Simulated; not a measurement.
`COBBr` → `[BH]OC`• + Br•  (homolysis of the B–Br bond)

Computed with an electronic-structure code on PBE0-D4/def2-TZVP structures; ΔE is electronic, products minus reactants. CBS: MP2 limit from def2 TZ/QZ plus the TZ coupled-cluster correction, frozen cores. Functionals use def2-TZVPP. No spin–orbit coupling; open shells (•) take unrestricted orbitals. Spin–orbit coupling would lower the free atoms: clearly for Br. For Br outer-core shells are correlated without core-valence functions, so the limit isn't a true one: a few kJ/mol of doubt a bond, and 10 to 20 or more in all where bonds break to atoms. Scalar relativity is left out up to krypton. Each species was taken in one conformer, which may not be the lowest.

| level | ΔE (kcal/mol) |
| --- | --- |
| LDA (SPW92) | 125.6 |
| ωB97M-V | 110.7 |
| r2SCANh | 107.6 |
| CCSD/def2-SVP | 104.1 |

(1) What does CCSD(T)/CBS give? (Estimate.)

Largest T1 diagnostic among the species: 0.015.

## Answers

(1) The calculation gave: +113.0 kcal/mol. The listed levels differ from it by 12.6, -2.3, -5.4, -8.9 kcal/mol.

The D4 term adds +1.9 kcal/mol with B3LYP and +1.0 kcal/mol with PBE0; it sums over pairs of atoms, weighted by their polarisabilities, and B3LYP, whose exchange is more repulsive, gets the larger term. At CCSD(T), def2-SVP lies −7.0 kcal/mol from the extrapolated value and def2-TZVPP −3.7 kcal/mol: correlation converges slowly with the basis, and small sets miss more of it in the bonded molecule than in its fragments. In def2-TZVPP, CCSD(T) changes the Hartree–Fock value by +28.3 kcal/mol (the triples alone add +2.6 kcal/mol) and MP2 changes it by +32.6 kcal/mol; breaking electron pairs costs correlation energy, which Hartree–Fock lacks.

B3LYP here is the variant with VWN-RPA as its local correlation; programs differ in this.

CCSD(T)/CBS has its own doubt, a few kJ/mol and more with outer-core shells, so smaller differences from it don't rank the levels.

Wall times of runs on species here (7 to 8 atoms): PBE0-D4/def2-TZVPP single point (2 runs), 1.4 to 2.8 s each; CCSD(T)/def2-SVP single point (2 runs), 2.3 to 2.5 s each; B97M-V/def2-TZVPP single point (2 runs), 3.9 to 8.5 s each; PBE0-D4/def2-TZVP relaxation (2 runs), 11 to 16 s each; CCSD(T)/def2-TZVPP single point (2 runs), 37 to 48 s each; PBE0-D4/def2-TZVP vibrational analysis (2 runs), 48 to 51 s each. They ran on 2 threads (processor not recorded). The program was a development build.
